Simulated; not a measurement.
Compare A (`F[SiH2][SiH](Cl)Cl`) with its isomer B (`F[Si]([SiH3])(Cl)Cl`).

Program: an electronic-structure code. Geometries: PBE0-D4/def2-TZVP. ΔE: electronic, gas phase. CCSD(T)/CBS adds triple-zeta CCSD(T) − MP2 to the extrapolated MP2 energy (def2 sets, frozen cores). Functionals use def2-TZVPP. B3LYP here is the variant with VWN-RPA as its local correlation; programs differ in this. Each species was taken in one conformer, which may not be the lowest.

Q: Which is lower in electronic energy at CCSD(T)/CBS, and by how much? (An estimate is asked.)

A: The calculation gave: B, by 26.1 kJ/mol.

Q: Give E(B) − E(A) in kJ/mol with ωB97M-V, B3LYP, CCSD/def2-TZVPP, PBE-D4, MP2/def2-TZVPP, CCSD(T)/def2-SVP, PBE0-D4. (Estimate.)

A: the program gave: ωB97M-V -28.7, B3LYP -24.4, CCSD/def2-TZVPP -26.2, PBE-D4 -29.0, MP2/def2-TZVPP -26.7, CCSD(T)/def2-SVP -30.2, PBE0-D4 -28.1. None reverses the order clearly.

Q: Does the order hold for the free energy at 298.15 K (harmonic terms from PBE0-D4)? (Estimate.)

A: the program gave: Yes: G(B) − G(A) = -26.3 kJ/mol, for one conformer each. Modes under 60 cm⁻¹, often nearly free rotors, make the harmonic entropy too high.

Largest T1 diagnostic: 0.011.

At CCSD(T), def2-SVP lies −4.2 kJ/mol from the extrapolated value and def2-TZVPP −1.5 kJ/mol. In def2-TZVPP, CCSD(T) changes the Hartree–Fock value by −7.4 kJ/mol (the triples alone add −1.3 kJ/mol) and MP2 by −6.6 kJ/mol.

Wall times of runs on species here (8 atoms): PBE-D4/def2-TZVPP single point (2 runs), 1.2 to 1.9 s each; PBE0-D4/def2-TZVPP single point (2 runs), 1.8 to 2.6 s each; PBE0-D4/def2-TZVP relaxation (2 runs), 15 to 28 s each; PBE0-D4/def2-TZVP vibrational analysis (2 runs), 62 to 92 s each. They ran on 4 threads of Intel Xeon at 2.6 GHz (where recorded). Some hosts were shared with other jobs. The program was a development build.
